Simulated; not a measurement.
Results of a calculation; reference values are marked as such.
All-electron atom: Md in [Rn] 5f13 7s2. Code: a radial shooting solver on a logarithmic mesh with Libxc functionals. Model: Dirac Kohn-Sham, PBEsol, spin-unpolarised, spherical densities, finite nucleus; open shells fill j = l - 1/2 first; Fermi nuclear charge, rms radius 5.89 fm (estimated from 0.836 A^(1/3) + 0.57 fm).

Normalised radial functions P(r) = r R(r) (large component), r in bohr:

```
   r/bohr * 5f7/2 (the largest magnitude, 0.916, reaches the edge; | marks zero)
0.0005872                             *
0.0009642                             *
 0.001596                             *
 0.002621                             *
 0.004339                             *
 0.007124                             *
  0.01179                             *
  0.01952                             *
  0.03206                             *
  0.05307                             | *
  0.08714                             |     *
   0.1442                             |            *
   0.2369                             |              *
   0.3921                         *   |
   0.6439  *                          |
    1.066  *                          |
     1.75               *             |
    2.897                        *    |
    4.758                            *|
    7.876                             *
    12.93                             *
```

5f7/2: eigenvalue -4.312 eV, 1 radial node at r = 0.366 bohr, <r> = 1.12 bohr, 90 % of the charge inside 1.83 bohr.

Timing: the calculation behind this took 0.18 s (wall time) on one thread (processor not recorded).
